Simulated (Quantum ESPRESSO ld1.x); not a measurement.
Values are calculated unless marked as measured or tabulated.
Task: The aim is the promethium ion Pm3+ in [Xe] 4f4. What will ld1.x (Quantum ESPRESSO 7.5) do with this input?

```
 &input
    zed=61.0,
    iswitch=1,
    rel=2,
    dft='BLYP',
    config='[Xe] 4f4 5g1',
    verbosity='high',
    lsmall=.true.,
    prefix='ld1',
    max_out_wfc=37,
    file_charge='ld1.rho',
 /
```

Result: Refused. The program stops in el_config with "l not found:G": the config string knows s, p, d and f alone.

Output (excerpt):

```
     Program LD1 v.7.5 starts

 %%%%%%%%%%%%%%%%%%%%%%%%%%%%%%%%%%%%%%%%%%%%%%%%%%%%%%%%%%%%%%%%%%%%%%%%%%%%%%
     Error in routine el_config (13):
     l not found:G
 %%%%%%%%%%%%%%%%%%%%%%%%%%%%%%%%%%%%%%%%%%%%%%%%%%%%%%%%%%%%%%%%%%%%%%%%%%%%%%

     stopping ...
```

Run on one thread of a shared host, so times are rough (Intel(R) Xeon(R) Processor @ 2.60GHz): 0.3 s of CPU time, 0.54 s wall.
